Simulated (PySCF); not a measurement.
Computed structure and properties of [Yb(C6H6)(OH)2]+

System: [Yb(C6H6)(OH)2]+ (singlet in the valence; each metal's 4f electrons, 13 of them, lie in its core potential, out of spins and levels); start: template (C2). Method: PySCF 2.14.0, RKS BP86, Yb lcecp-1-SVP with ECP59, C def2-SVP, H def2-SVP, O def2-SVP; non-relativistic Hamiltonian with scalar-relativistic core potentials where named; density fitting; no spin-orbit coupling.

Input of the relaxation:

```python
mol = gto.M(atom='''
Yb    -0.00000     0.00000    -0.39793
C      1.22110     0.70500     1.68767
C      0.00000     1.41000     1.68767
C     -1.22110     0.70500     1.68767
C     -1.22110    -0.70500     1.68767
C      0.00000    -1.41000     1.68767
C      1.22110    -0.70500     1.68767
H      2.16510     1.25000     1.73767
H      0.00000     2.50000     1.73767
H     -2.16510     1.25000     1.73767
H     -2.16510    -1.25000     1.73767
H     -0.00000    -2.50000     1.73767
H      2.16510    -1.25000     1.73767
O      1.57330    -0.00000    -1.80363
H      2.12780    -0.30310    -2.53383
O     -1.57330     0.00000    -1.80363
H     -2.12780     0.30310    -2.53383''',
    basis={'Yb': 'lcecp-1-SVP', 'C': 'def2-SVP', 'H': 'def2-SVP', 'O': 'def2-SVP'},
    ecp={'Yb': 'lcecp-1-SVP'},
    charge=1, spin=0)
mf = dft.RKS(mol, xc='B88,P86')
mf.grids.atom_grid = (50, 194)  # f atoms: unpruned, at least (60, 302)
mf = mf.density_fit()  # fitting sets: Yb AutoAux, C def2-universal-JKFIT, H def2-universal-JKFIT, O def2-universal-JKFIT
mf.conv_tol = 1e-08; mf.max_cycle = 55
mf.kernel(dm0)  # dm0: converged density of the start geometry
# quasi-Newton relaxation in Cartesian coordinates to a largest gradient under 0.00045 Eh/bohr, steps kept in the point group
```

Run from Python with OMP_NUM_THREADS=4; the lines above give its settings. Where DIIS fails, smearing, a level shift and second-order steps follow.
It took 6 min on 4 threads of Intel(R) Xeon(R) Processor @ 2.50GHz (Skylake/Cascade Lake) (shared host), from the converged density of the start.

Course of the relaxation:

```json
{"step": "0", "energy above end (eV)": "1.5206", "largest force component within the symmetry (eV/Å)": "8.266"}
{"step": "1", "energy above end (eV)": "0.9018", "largest force component within the symmetry (eV/Å)": "5.998"}
{"step": "2", "energy above end (eV)": "0.3529", "largest force component within the symmetry (eV/Å)": "1.328"}
{"step": "3", "energy above end (eV)": "0.1934", "largest force component within the symmetry (eV/Å)": "0.632"}
{"step": "4", "energy above end (eV)": "0.0489", "largest force component within the symmetry (eV/Å)": "0.332"}
{"step": "5", "energy above end (eV)": "0.0139", "largest force component within the symmetry (eV/Å)": "0.105"}
{"step": "6", "energy above end (eV)": "0.0074", "largest force component within the symmetry (eV/Å)": "0.195"}
{"step": "7", "energy above end (eV)": "0.0040", "largest force component within the symmetry (eV/Å)": "0.101"}
{"step": "8", "energy above end (eV)": "0.0021", "largest force component within the symmetry (eV/Å)": "0.099"}
{"step": "9", "energy above end (eV)": "0.0009", "largest force component within the symmetry (eV/Å)": "0.056"}
{"step": "10", "energy above end (eV)": "0.0003", "largest force component within the symmetry (eV/Å)": "0.014"}
{"step": "11", "energy above end (eV)": "0.0001", "largest force component within the symmetry (eV/Å)": "0.010"}
{"step": "12", "energy above end (eV)": "0.0000", "largest force component within the symmetry (eV/Å)": "0.008"}
```

Relaxed geometry (C2):

```xyz
17

Yb    0.0000    0.0000   -0.8020
C     1.2280    0.7060    1.7261
C     0.0001    1.4126    1.7194
C    -1.2279    0.7079    1.7287
C    -1.2280   -0.7060    1.7261
C    -0.0001   -1.4126    1.7194
C     1.2279   -0.7079    1.7287
H     2.1820    1.2562    1.7343
H     0.0006    2.5148    1.7334
H    -2.1813    1.2588    1.7365
H    -2.1820   -1.2562    1.7343
H    -0.0006   -2.5148    1.7334
H     2.1813   -1.2588    1.7365
O     1.6748   -0.1525   -1.8064
H     2.4141   -0.2191   -2.4314
O    -1.6748    0.1525   -1.8064
H    -2.4141    0.2191   -2.4314
```

| contact | Å |
| --- | --- |
| Yb1–C3 (C6H6) | 2.890 |
| Yb1–O14 (OH) | 1.959 |
| Yb1–O16 (OH) | 1.959 |

On the finer grid (75, 302):

```
HOMO                                                          : -10.78 eV
LUMO                                                          : -7.18 eV
Dipole about the centre of mass                               : 3.71 D
Set of Mulliken populations of Yb1 outside the core potential : s 2.24, p 6.37, d 1.43, f 0.06
D3(BJ) dispersion energy (not in the energies)                : -0.806 eV
```

| atom | Mulliken (e) | Löwdin (e) | spin (e) |
| --- | --- | --- | --- |
| Yb1 | 0.91 | 0.52 | 0.00 |
| C2 | -0.02 | 0.03 | 0.00 |
| C3 | -0.07 | 0.01 | 0.00 |
| C4 | 0.00 | 0.03 | 0.00 |
| C5 | -0.02 | 0.03 | 0.00 |
| C6 | -0.07 | 0.01 | 0.00 |
| C7 | 0.00 | 0.03 | 0.00 |
| H8 | 0.10 | 0.08 | 0.00 |
| H9 | 0.10 | 0.08 | 0.00 |
| H10 | 0.10 | 0.08 | 0.00 |
| H11 | 0.10 | 0.08 | 0.00 |
| H12 | 0.10 | 0.08 | 0.00 |
| H13 | 0.10 | 0.08 | 0.00 |
| O14 | -0.38 | -0.19 | 0.00 |
| H15 | 0.22 | 0.12 | 0.00 |
| O16 | -0.38 | -0.19 | 0.00 |
| H17 | 0.22 | 0.12 | 0.00 |

The 4f levels lie in the core potential and are missing. Their spin isn't counted.

No frequency check is given here. The steps kept the symmetry C2 of the start, so a lower state may lie off it.

Taking off one C6H6 (charge 0, singlet; the rest: singlet) in vacuum, both parts rigid, costs 1.77 eV; the small basis without counterpoise inflates it.

Rigid scan of C6H6 along the line from its metal, all other atoms held (where the atom bridges, its other bond changes as well):

(distance to the ring centre (Å), energy (eV)): (2.23, 0.290), (2.33, 0.114), (2.43, 0.025), (2.53, 0.000), (2.63, 0.020), (2.73, 0.072), (2.93, 0.231), (3.23, 0.519), (3.63, 0.868), (4.13, 1.181)

Taking off one OH (charge -1, singlet; the rest: singlet) in vacuum, both parts rigid, costs 16.16 eV; the small basis without counterpoise inflates it. Most of it is the attraction of opposite charges; other ways to part are cheaper, and one spin state was tried for the rest.

Rigid scan of OH along the line from its metal, all other atoms held (where the atom bridges, its other bond changes as well):

```json
{"distance to O14 (Å)": "1.66", "energy (eV)": "1.769"}
{"distance to O14 (Å)": "1.76", "energy (eV)": "0.669"}
{"distance to O14 (Å)": "1.86", "energy (eV)": "0.143"}
{"distance to O14 (Å)": "1.96", "energy (eV)": "0.000"}
{"distance to O14 (Å)": "2.06", "energy (eV)": "0.107"}
{"distance to O14 (Å)": "2.16", "energy (eV)": "0.372"}
{"distance to O14 (Å)": "2.36", "energy (eV)": "1.145"}
{"distance to O14 (Å)": "2.66", "energy (eV)": "2.444"}
{"distance to O14 (Å)": "3.06", "energy (eV)": "3.907"}
```

One start shape was tried, so this needn't be the lowest isomer.

An lcecp potential fixes the number of 4f electrons, so in runs with it no electron can move into or out of that shell.
